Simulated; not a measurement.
CH6OSSi2 can be A, `O[Si]1(S)C[SiH2]1`, or B, `CS[Si]O[SiH3]`.

Computed with an electronic-structure code on PBE0-D4/def2-TZVP structures; ΔE is electronic, products minus reactants. CCSD(T)/CBS is the MP2 limit (def2-TZVPP, def2-QZVPP) plus CCSD(T) − MP2 in def2-TZVPP, frozen cores. Functionals use def2-TZVPP. Each species was taken in one conformer, which may not be the lowest.

(1) Which isomer does CCSD(T)/CBS put lower? Give the gap. (An estimate is asked.)

(2) Give E(B) − E(A) in kJ/mol with ωB97M-V, MP2/def2-TZVPP, CCSD(T)/def2-SVP, LDA (SPW92), r2SCAN-D4, BLYP-D4, HF/def2-TZVPP. (An estimate is asked.)

(3) Does the order hold for the free energy at 298.15 K (harmonic terms from PBE0-D4)? (Estimate.)

Largest T1 diagnostic: 0.014.

Answers

(1) The calculation gave: B, by 85.6 kJ/mol.

(2) Computed: ωB97M-V -91.3, MP2/def2-TZVPP -80.8, CCSD(T)/def2-SVP -104.1, LDA (SPW92) -52.0, r2SCAN-D4 -65.0, BLYP-D4 -107.0, HF/def2-TZVPP -123.7. None reverses the order clearly.

(3) The program gave: Yes: G(B) − G(A) = -88.1 kJ/mol, for one conformer each. Modes under 60 cm⁻¹, often nearly free rotors, make the harmonic entropy too high.

At CCSD(T), def2-SVP lies −18.5 kJ/mol from the extrapolated value and def2-TZVPP −3.2 kJ/mol. Leaving LDA and LC-ωPBE aside and taking each functional with its dispersion term where it has one, the values spread over 43.5 kJ/mol, from BLYP-D4 to PBE0-D4. LDA lies +13.9 kJ/mol from PBE without D4.

Wall times of runs on species here (11 atoms): BLYP-D4/def2-TZVPP single point (2 runs), 1.6 to 2.6 s each; CCSD(T)/def2-SVP single point (2 runs), 3.7 to 4.8 s each; MP2/def2-QZVPP single point (2 runs), 20 to 26 s each; PBE0-D4/def2-TZVP vibrational analysis (2 runs), 2.1 to 2.9 min each. They ran on 4 threads of Arm Neoverse V2 or Intel Xeon Platinum 8488C. The hosts were shared with other jobs. The program was a development build.
